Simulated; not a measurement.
All-electron atom: the actinium ion Ac76+ in [Ne] 3s1 3p1 4f1 (not the ground configuration).

All-electron calculation, Dirac Kohn-Sham, OLYP, spin-unpolarised, spherical densities, point nucleus; open shells fill j = l - 1/2 first. Program: a radial shooting solver on a logarithmic mesh with Libxc functionals.

Energy parts (Ry):
part                       energy
total                 -35668.5084
kinetic                45316.9839
electron-nucleus      -83173.8324
Hartree                 2575.1301
exchange-correlation    -386.7900

Orbitals (lengths in bohr, moments of r in powers of bohr; <r^-3> diverges for s and p1/2):
orbital  occ.  eigenvalue (Ry)      <r>  <r^-3>      <r^2>
1s1/2       2        -8399.780  0.01431       -  0.0002863
2s1/2       2        -1963.956  0.05865       -   0.004135
2p1/2       2        -1918.308  0.04765       -   0.002860
2p3/2       4        -1672.380  0.05711   32380   0.003959
3s1/2       1        -799.1934   0.1430       -    0.02350
3p1/2       1        -782.8980   0.1332       -    0.02075
3p3/2       0        -715.4508   0.1473    9658    0.02515
3d3/2       0        -696.4507   0.1250    1782    0.01805
3d5/2       0        -681.1927   0.1293    1397    0.01920
4s1/2       0        -426.8362   0.2675       -    0.08096
4f5/2       1        -373.8880   0.2264   196.4    0.05723
4f7/2       0        -371.1935   0.2291   184.5    0.05850

The highest occupied level is 4f5/2 at -5087.0 eV. The configuration is held as typed, so some empty levels lie below it. The density falls to 0.001 e/bohr^3 at r = 0.61 bohr.

The run behind this took 0.1 s on one thread (processor not recorded).
